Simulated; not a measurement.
Reactions of F₂GeH₅NSi (`F[SiH](F)[NH][GeH3]`).

Isolated molecules relaxed with PBE0-D4/def2-TZVP; ΔE leaves out vibrations. CCSD(T)/CBS adds triple-zeta CCSD(T) − MP2 to the extrapolated MP2 energy (def2 sets, frozen cores). This one scheme is used for every species. DFT in def2-TZVPP. For Br, Ge, Se outer-core shells are correlated without core-valence functions, which leaves a few kJ/mol of doubt a bond. Scalar relativity is left out up to krypton. Each species was taken in one conformer, which may not be the lowest.

| reaction | ωB97X-V (kcal/mol) |
| --- | --- |
| `F[SiH](F)[NH][GeH3]` + H₂Se → `[GeH3][SeH]` + `N[SiH](F)F` | -10.7 |
| `F[SiH](F)[NH][GeH3]` + `O[SiH2]F` → `F[SiH2]O[SiH](F)F` + `[NH2][GeH3]` | -10.9 |
| `F[SiH](F)[NH][GeH3]` + `BC(=C)Br` → `C=[C]([GeH3])Br` + `BN[SiH](F)F` | -20.4 |
| `F[SiH](F)[NH][GeH3]` + `BOCN` → `NC[O][GeH3]` + `BN[SiH](F)F` | 0.9 |

Task: Give the CCSD(T)/CBS values in the same order. (An estimate is asked.)

Result: the program gave: -10.8, -11.3, -21.1, 1.1 kcal/mol.

Largest T1 diagnostic: 0.013, for `BOCN`.

Wall-clock times of runs on species here: CCSD(T)/def2-TZVPP single point (12 runs), 1.4 s to 3.8 min each. They ran on 2 to 4 threads of various AMD EPYC, Arm Neoverse and Intel Xeon processors (where recorded), plus one NVIDIA H100 GPU for one of the runs. Some shared hosts and GPUs; development build.
